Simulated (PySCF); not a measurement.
Compound: C4H2N2S.
Numbering: `[CH:1]#[C:2][c:3]1[cH:4][s:5][n:6][n:7]1`

Probes without a nucleus sit at each ring's centroid and 1 Å off its mean plane on both sides; NICS is minus the shielding there, NICSzz its component along the normal. Level: GIAO PBE0/pcSseg-1 (PySCF, non-relativistic, gas phase) on the GFN2-xTB geometry, one conformer.

Ring bond lengths (Å), with Mayer bond orders in brackets: C3–C4 1.383 (1.39), C4–S5 1.701 (1.29), S5–N6 1.667 (1.12), N6–N7 1.247 (1.58), N7–C3 1.353 (1.28).

Problem. What do the NICS probes read (ppm)?

Solution. 
```csv
ring,type,NICS(0),"NICS(1), two faces","NICS(1)zz, two faces",rms pucker (Å),"centre to ring atoms, mean (Å)"
C3–C4–S5–N6–N7,5-membered ring with 2 N and S; formal bonds all aromatic,-13.2,-13.6 / -13.6,-32.8 / -32.8,0.00,1.25
```

Problem. What do they say, and how far can they be read as aromaticity?

Solution. 
- C3–C4–S5–N6–N7: mean NICS(1)zz -32.8 ppm, shielded. For a flat ring without four-coordinate atoms the NICS criterion counts such a value as aromatic.

Problem. How shielded are the nuclei of the rings and their hydrogens (means over atoms taken as equivalent)?

Solution. 
```csv
atoms,environment,σ isotropic (ppm),"principal values of the symmetric part, first atom (ppm)"
C3,substituted aromatic carbon,43.0,"-18.7, 51.9, 95.8"
C4,aromatic CH next to a ring sulfur,33.5,"-65.2, 20.1, 145.7"
S5,ring sulfur,-38.2,"-476.8, 171.6, 190.7"
N6,pyridine-type nitrogen,-190.5,"-537.1, -173.6, 139.2"
N7,pyridine-type nitrogen,-213.0,"-620.7, -193.1, 174.6"
H on C4,aromatic hydrogen,23.22,"21.2, 22.0, 26.5"
```

The PBE0/pcSseg-1 NMR shielding run behind this (9 atoms in its input) took 11 s on one thread of Arm Neoverse V1, with a peak memory of 0.64 GiB. The host was shared, so the time is rough.
